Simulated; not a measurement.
Ideal-gas functions of `[Cl][GeH]([Cl])[GeH3]` at 800 K and 1 bar, from a frequency run at PBE0-D4/def2-TZVP.

Molar mass 220.16 g/mol, point group Cs (symmetry number 1), electronic degeneracy 1, moments of inertia 252.165, 464.978, 645.587 u Å². Harmonic wavenumbers (cm⁻¹, unscaled): 78, 81, 106, 147, 264, 417, 425, 463, 471, 680, 705, 785, 873, 873, 2154, 2163, 2176, 2187.

Use S(trans) = R[1.5 ln M + 2.5 ln T − 1.1517]; rotational temperatures θ = 24.2544 K / I; S(rot) = R[ln(√π/σ · √(T³/θAθBθC)) + 1.5]; for each mode x = 1.438777 ν̃/T, S = R[x/(eˣ − 1) − ln(1 − e⁻ˣ)] and H = RT x/(eˣ − 1); 1 cm⁻¹ = 0.0119627 kJ/mol; R = 8.31446 J/(mol·K).

Problem. By hand: the entropy, in J/(mol·K).

Solution. Translation 196.6. Rotation: θ = 0.0962, 0.0522, 0.0376 K, giving 136.2. Vibration, mode by mode: 24.65, 24.34, 22.11, 19.40, 14.59, 10.90, 10.75, 10.07, 9.94, 7.14, 6.88, 6.10, 5.37, 5.37, 0.86, 0.85, 0.83, 0.82, in all 181.0. Electronic 0.0. Sum 513.8 J/(mol·K).

Problem. By hand: H − E and G − E in kJ/mol, counted from the electronic energy.

Solution. Zero-point energy ½ × 15048 × 0.0119627 = 90.0; thermal vibration 64.2; translation, rotation and pV give 4 RT = 26.6. H − E = 180.8 kJ/mol, and G − E = 180.8 − 800 × 513.8/1000 = -230.2 kJ/mol.

Vibration gives 35 % of the entropy, 90.5 J/(mol·K) of it from the modes under 150 cm⁻¹: soft modes count most, and the harmonic formula is weakest for them.

Wall-clock times of runs on this molecule (8 atoms): PBE0-D4/def2-TZVP relaxation, 19 s; PBE0-D4/def2-TZVP vibrational analysis, 1.8 min. They ran on 4 threads of Intel Xeon Platinum 8488C. The hosts were shared, and the program was a development build.
